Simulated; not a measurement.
Basis sets compared for C21H28, a nanocrystal cut from hexagonal diamond. Total charge 0; singlet. Geometry PBE-D4/def2-SVP. The program on 2 threads of AMD EPYC 7R13 on a shared host and a share (18 GiB) of an NVIDIA H100 80GB HBM3; times are rough, and most runs start from earlier orbitals.

```xyz
49

C     1.181    2.588   -1.228
C     0.968    1.130   -1.707
C     2.581   -0.385    0.365
C     2.377   -1.807   -0.210
C     1.446    1.766    1.119
C     0.663    2.732    0.214
C     1.227    0.288    0.674
C     0.309    0.279   -0.602
C     0.887   -2.161   -0.174
C     0.088   -1.201   -1.075
C    -0.836    2.388    0.237
C    -1.075    0.917   -0.216
C    -2.039    0.876   -1.421
C    -1.416   -1.533   -1.064
C    -2.180   -0.563   -1.971
C     0.531   -0.567    1.775
C     0.336   -2.046    1.262
C    -0.820    0.045    2.152
C    -1.710    0.045    0.908
C    -1.150   -2.438    1.254
C    -1.923   -1.430    0.388
H     2.255    2.865   -1.266
H     0.647    3.304   -1.888
H     1.929    0.660   -2.002
H     0.337    1.095   -2.618
H     3.171    0.246   -0.330
H     3.164   -0.414    1.311
H     2.741   -1.866   -1.257
H     2.955   -2.558    0.368
H     2.526    2.018    1.069
H     1.151    1.907    2.180
H     0.813    3.775    0.563
H     0.739   -3.202   -0.536
H     0.463   -1.304   -2.118
H    -1.377    3.084   -0.440
H    -1.256    2.564    1.250
H    -1.692    1.574   -2.211
H    -3.019    1.274   -1.080
H    -1.558   -2.575   -1.424
H    -1.776   -0.633   -3.004
H    -3.247   -0.864   -2.031
H     1.200   -0.570    2.662
H     0.902   -2.740    1.919
H    -0.689    1.074    2.540
H    -1.294   -0.518    2.981
H    -2.697    0.494    1.155
H    -1.267   -3.460    0.834
H    -1.560   -2.480    2.283
H    -3.007   -1.673    0.408
```

Single mean-field runs in def2-SVP, def2-TZVP are fitted with def2-universal-jkfit.

Binding counts from free atoms (C triplet, H doublet) in the same basis, without a counterpoise term.

```csv
level,functions,energy (Eh),HOMO (eV),LUMO (eV),binding per atom (eV),wall time
PBE-D4/def2-SVP,434,-815.5471,-5.72,0.37,4.89,7.5 s
PBE0-D4/def2-SVP,434,-815.6951,-6.95,1.23,4.84,5.5 s
```

Q: Estimate the rows for PBE-D4/def2-TZVP, PBE0-D4/def2-TZVP (with forces).

A: 
```
                          level  functions  energy (Eh)  HOMO (eV)  LUMO (eV)  binding per atom (eV)  wall time
               PBE-D4/def2-TZVP        819    -816.3765      -5.73      -0.08                   4.82        9 s
PBE0-D4/def2-TZVP (with forces)        819    -816.5115      -6.91       0.73                   4.76      9.5 s
```
